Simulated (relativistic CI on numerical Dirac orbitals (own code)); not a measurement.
## Pu4+: q coefficients

These numbers are calculated, not measured: Dirac-Coulomb-Breit CI, separate exchange-only KLI orbitals for each configuration, valence Slater integrals scaled by 0.85, P86 correlation energy added to each configuration, derivatives by finite differences, QED left out (own radial code, finite nucleus).

CI space (outside the closed core [Rn]): 5f4, 5f3 6d, 5f3 7s, 5f3 7p, 5f2 7s2. Levels of other configurations are missing.

With x = (α/α₀)² − 1 an excitation energy changes as ω = ω₀ + qx; K = 2q/ω₀ is the relative enhancement. Terms are leading LS components, so labels can repeat.

Lowest level 5f4 5I_4.

```tsv
Level	ω₀ (cm⁻¹)	q (cm⁻¹)	K
5f4 5I_5	4512.6	4238	1.88
5f4 5I_6	8493.0	6796	1.6
5f4 5I_7	11795.6	7647	1.3
5f4 5F_2	11850.1	-2083	-0.352
5f4 5F_1	13282.6	2425	0.365
5f4 3G_4	14325.2	117.2	0.0164
5f4 5I_8	14578.1	7487	1.03
5f4 5F_3	15694.0	3044	0.388
5f4 5G_2	17044.2	1857	0.218
5f4 5S_2	17347.0	3848	0.444
5f4 5G_3	17906.2	1794	0.2
5f4 3K_6	18206.2	5211	0.572
5f4 3L_7	19599.3	5491	0.56
```

At this charge configurations can still be misplaced by up to about 7 % of their energy. Levels and lines within the n = 5 or 6 shells can be off by up to 10 % or somewhat more, and those that change n by about 2 %, since core polarisation is missing.
